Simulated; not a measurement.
Results at the PBE0-D4/def2-TZVP geometry: HOMO–LUMO gap (ωB97M-V/def2-TZVPP) 10.84 eV; size of the dipole moment (ωB97M-V/def2-TZVPP) 1.52 D; HOMO energy (PBE0/def2-TZVPP) -6.15 eV.

Each molecule was computed in one conformer, which needn't be the lowest.

(1) Which molecule gave them?
A. `CCSC(C)(C)C`
B. `C=CS[Si](Cl)(Cl)Cl`
C. `C[SiH2]SSC`
D. `FC(F)(F)SC(F)(F)F`

Results:

(1) A. The others give `FC(F)(F)SC(F)(F)F`: 12.35, 0.72, -8.73; `C=CS[Si](Cl)(Cl)Cl`: 10.67, 1.54, -7.18; `C[SiH2]SSC`: 10.15, 1.53, -6.67.

Wall-clock times of runs on species here: PBE0-D4/def2-TZVP vibrational analysis (2 runs), 88 s to 2.6 min each. They ran on one NVIDIA H100 GPU, with 2 threads of AMD EPYC 7R13. Shared hosts and GPUs; development build.
